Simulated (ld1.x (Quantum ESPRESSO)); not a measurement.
**Building the PAW potential for technetium (Tc) (PBE, fully relativistic).**

```
Element                 : technetium
Generator               : ld1.x (Quantum ESPRESSO) 7.5
Type                    : PAW
Functional              : PBE
Relativity              : fully relativistic
Frozen core             : [Kr]
Valence charge          : 7
Reference configuration : 4d5 5s1.5 5p0 (charge +0.5)
Partial waves           : 5s (bound): rcut 2.05, rcutus 2.35 bohr; 5s channel at 0.7 Ry: rcut 2.05, rcutus 2.35 bohr; 5p (bound, empty): rcut 3.65, rcutus 3.95 bohr; 5p channel at 3.55 Ry: rcut 3.65, rcutus 3.95 bohr; 4d (bound): rcut 1.75, rcutus 1.95 bohr; 4d channel at 2.8 Ry: rcut 1.75, rcutus 1.95 bohr
Local potential         : all-electron potential smoothed inside 2.10 bohr (lloc = -1)
Core correction         : a·sin(br)/r model core, default radius (ld1.x builds one for every PAW set, though the input has nlcc=.false.)
Augmentation charge     : PSQ, inside the norm-conserving radii
```

Open shells are filled in proportion to 2j + 1 (rel_dist='average').

All-electron outer shells of the reference configuration (PBE, scalar-relativistic, ld1.x):

```json
{"shell": "4p", "level (eV)": "-48.98", "outermost node (bohr)": "0.51", "outermost maximum (bohr)": "1.03"}
{"shell": "4d", "level (eV)": "-10.24", "outermost node (bohr)": "0.50", "outermost maximum (bohr)": "1.27"}
{"shell": "5s", "level (eV)": "-8.12", "outermost node (bohr)": "1.28", "outermost maximum (bohr)": "2.69"}
{"shell": "5p", "level (eV)": "-4.01", "outermost node (bohr)": "1.45", "outermost maximum (bohr)": "3.41"}
```

Task: Does the generator finish with these settings?

Result: No. ld1.x (Quantum ESPRESSO) 7.5 stopped with "run_pseudo: Errors in PS-KS equation": the pseudo-atom solver did not find the valence states with the expected number of nodes, which is the usual sign of a ghost state. Before that it printed "Warning: n=1, l=0 expected 0 nodes, found 1".

The calculation behind this lasted 0.78 s of wall time on one thread (processor not recorded).
